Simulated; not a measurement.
Question: The mean radii <r> (bohr) of the occupied orbitals of an atom or ion are listed with their occupations. All-electron calculation, Dirac Kohn-Sham, PBEsol, spin-unpolarised, spherical densities, point nucleus. Program: a radial shooting solver on a logarithmic mesh with Libxc functionals.

orbital  occ.      <r>
1s1/2       2  0.01045
2s1/2       2  0.04297
2p1/2       2  0.03383
2p3/2       4  0.04656
3s1/2       2   0.1135
3p1/2       2   0.1056
3p3/2       4   0.1282
3d3/2       4   0.1095
3d5/2       6   0.1158
4s1/2       2   0.2439
4p1/2       2   0.2402
4p3/2       4   0.2822
4d3/2       4   0.2740
4d5/2       6   0.2854
4f5/2       6   0.2652
4f7/2       8   0.2705
5s1/2       2   0.4849
5p1/2       2   0.4953
5p3/2       4   0.5771
5d3/2       4   0.6123
5d5/2       6   0.6366
6s1/2       2   0.9630
6p1/2       2    1.018
5f5/2       6   0.7335
5f7/2       4   0.7473
6p3/2       4    1.176

Name the element and its charge. Open shells, if any, fill j = l - 1/2 first.

Answer: Z = 108, hassium, charge +12: Hs12+ in [Rn] 5f10. The 1s radius gives Z: for a bare nucleus <r> = (2 gamma + 1)/(2Z) with gamma = sqrt(1 - (Z/c)^2), 0.01033 bohr for Z = 108, and screening makes it slightly larger (0.01045 here). The occupations add up to 96, and the charge is Z minus that.

The run behind this took 0.29 s of wall time on one thread (processor not recorded).
